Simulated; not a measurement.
Reactions of CH3BBrFO, SMILES `BOC(F)Br`.

Gas-phase electronic energies from the program, PBE0-D4/def2-TZVP geometries. CCSD(T)/CBS is the MP2 limit (def2-TZVPP, def2-QZVPP) plus CCSD(T) − MP2 in def2-TZVPP, frozen cores. This one scheme is used for every species, atoms too. For atomizations the MP2-based limit and the directly extrapolated one differ by several kJ/mol either way, and by 10 to 25 for some Ge, Se and Sn compounds, so smaller differences from it don't rank the levels. Functionals use def2-TZVPP. Open shells (•) are unrestricted, without spin–orbit coupling. Spin–orbit coupling would lower the free atoms: a little for B, C, F, O; clearly for Br. Bonds to Br are less sure, by a few kJ/mol each and by 10 to 20 or more in all where they break to atoms, as the def2 sets lack core-valence functions. Scalar relativity is left out up to krypton. Each species was taken in one conformer, which may not be the lowest.

```tsv
reaction	PBE-D4 (kJ/mol)	CCSD(T)/CBS(def2) (kJ/mol)
`BOC(F)Br` + H₂ → `BOCF` + HBr	-63	-75
`BOC(F)Br` + `C[SiH3]` → `C[SiH2]C(F)Br` + `BO`	-43	-47
`BOC(F)Br` → `OCB(F)Br`	-191	-198
`BOC(F)Br` → B• + Br• + C• + F• + 3 H• + O•	3023	2920
`BOC(F)Br` + HCl → `BOC(F)Cl` + HBr	0	0
`BOC(F)Br` + HBr → `FC(Br)Br` + `BO`	7	11
`BOC(F)Br` → `F[CH]Br`• + `B[O]`•	332	379
`BOC(F)Br` + SiH₄ → `BOC([SiH3])Br` + H–F	-32	-47
`BOC(F)Br` → `COB(F)Br`	-317	-333
```

Largest T1 diagnostic: 0.040, for `B[O]`•, so its coupled-cluster energy is less sure.

Wall-clock times of runs on species here (2 to 11 atoms): PBE-D4/def2-TZVPP single point (17 runs), 0.1 to 4.3 s each; PBE0-D4/def2-TZVP vibrational analysis (15 runs), 0.15 s to 3 min each. They ran on 2 to 4 threads of various AMD EPYC and Arm Neoverse processors (where recorded). Some hosts were shared with other jobs. The program was a development build.
